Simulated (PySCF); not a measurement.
## Working out the ionisation energy of Tl

Tl [Xe] 4f14 5d10 6s2 6p1 (2P) → Tl⁺ [Xe] 4f14 5d10 6s2 (1S). All numbers are calculated (PySCF 2.14, scalar relativity through the core potential, in def2-QZVPPD with the def2 core potential (60 electrons) (8s6p5d4f1g, 88 functions)). Frozen: nothing. Energies in hartree (1 hartree = 27.21139 eV):

```tsv
part	Tl (lower)	Tl⁺ (upper)
UHF	-171.515555	-171.331280
CCSD correlation	-0.525975	-0.513835
(T)	-0.015358	-0.014270
```

Question: What does Hartree-Fock give?

Answer: (-171.331280) − (-171.515555) = 0.184275 hartree = 5.014 eV.

Question: What do CCSD and CCSD(T) give?

Answer: The CCSD correlation energies differ by 0.012140 hartree = 0.330 eV and the triples by 0.001088 hartree = 0.030 eV, so CCSD gives 5.344 eV and CCSD(T) 5.374 eV.

Measured between the centres of the two terms (NIST): 5.464 eV, so CCSD(T) (valence and next inner shell) is off by -0.090 eV.

What remains against the reference includes basis incompleteness and higher excitations.
